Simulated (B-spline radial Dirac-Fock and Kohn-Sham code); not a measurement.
## X-ray form factors of uranium in several charge states

Method: Dirac-Fock densities. Computed with a radial finite-basis atomic code.

Configurations: U⁴⁷⁺ [Kr] 4d9; U⁴⁹⁺ [Kr] 4d7; U⁵⁰⁺ [Kr] 4d6; U⁵²⁺ [Kr] 4d4. The first column is f₀ of U⁴⁷⁺, the others are differences from it.

```tsv
s (Å⁻¹)	U⁴⁷⁺	Δ U⁴⁹⁺	Δ U⁵⁰⁺	Δ U⁵²⁺
0	45.000	-2.000	-3.000	-5.000
0.1	44.826	-1.981	-2.971	-4.953
0.2	44.311	-1.923	-2.886	-4.814
0.3	43.474	-1.831	-2.749	-4.590
0.4	42.344	-1.708	-2.567	-4.292
0.5	40.960	-1.561	-2.347	-3.933
0.7	37.619	-1.218	-1.837	-3.095
0.9	33.853	-0.859	-1.301	-2.210
1.1	30.047	-0.533	-0.812	-1.398
1.4	24.901	-0.171	-0.267	-0.481
```
